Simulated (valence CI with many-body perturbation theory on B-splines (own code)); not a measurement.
Results of a calculation; reference values are marked as such.
**Sensitivity of CI+MBPT for Lv XLIV**

Method: configuration interaction combined with many-body perturbation theory (CI+MBPT): five valence electrons over a frozen Dirac-Fock core [Xe] 4f14, a basis of 6 s, 6 p, 5 d, 5 f, 1 g functions for each j, with the one-electron correlation potential Σ1 (screened to all orders), the two-electron term Σ2, the three-electron term Σ3, Breit, model QED; selected single and double excitations, second order for the rest, scaled by the run's own slope (own B-spline code, finite nucleus).

No measured spectrum was set against this ion. As an estimate, large intervals hold to a few tenths of a per cent, small ones and those within an open d or f shell to about a per cent. Only levels of the ground parity were solved; by the run's estimate the other parity begins above the list, which can be wrong where configurations are misplaced. The start configuration was taken from a lighter ion of the sequence.

The reference run has the lowest level (5d3/2^4 5d5/2) J=5/2 and an ionisation energy of 1650.27 eV. Its largest variational space holds 9999 state functions.

Levels are named by their leading jj configuration (3d3/2^4 stands for four electrons in 3d with j = 3/2), which in mixed levels can hold well under half, so a name can repeat and another be missing. Letters in brackets count levels of one name in rising energy.

Changed runs:
A. orbitals per symmetry with explicit Σ2 and valence Breit (the others get mean screening factors) 5 → 1
B. size limit of the variational space 10000 → 3000; scale of Σ1 1 → 0
C. three-electron term on → off
D. box radius (bohr) 4.2829 → 0.48 (bad on purpose)

Excitation energies of the reference run in cm⁻¹, and shifts in cm⁻¹:

| Level | Reference | A | B | C |
| --- | --- | --- | --- | --- |
| (5d3/2^3 5d5/2^2) J=5/2 [a] | 357859 | +109 | -2677 | -490 |
| (5d3/2^3 5d5/2^2) J=7/2 [a] | 389435 | +130 | -2674 | +119 |
| (5d3/2^3 5d5/2^2) J=3/2 [a] | 394056 | +137 | -2624 | +293 |
| (5d3/2^3 5d5/2^2) J=11/2 | 397656 | +157 | -2594 | +44 |
| (5d3/2^3 5d5/2^2) J=9/2 | 410389 | +133 | -2689 | +291 |
| (5d3/2^3 5d5/2^2) J=5/2 [b] | 420378 | +136 | -2681 | +592 |
| (5d3/2^3 5d5/2^2) J=7/2 [b] | 431411 | +154 | -2689 | +842 |
| (5d3/2^3 5d5/2^2) J=1/2 | 432648 | +134 | -2653 | +882 |
| (5d3/2^3 5d5/2^2) J=3/2 [b] | 482741 | +206 | -2632 | +1644 |
| (5d3/2^2 5d5/2^3) J=5/2 [a] | 743509 | +245 | -5283 | -202 |
| (5d3/2^2 5d5/2^3) J=7/2 [a] | 769599 | +254 | -5286 | +233 |
| (5d3/2^2 5d5/2^3) J=11/2 | 774876 | +284 | -5207 | +85 |
| Ionisation energy (eV) | 1650.27 | +0.14 | -2.43 | +0.06 |

Run D: It gave no result. The program said: "index 1 is out of bounds for axis 0 with size 1".

Timing: 5 timed runs behind this (1 unconverged or failed) lasted 0.4 to 86 s of wall time each (median 70 s), on one thread of Arm Neoverse V1. The hosts were shared with other jobs.
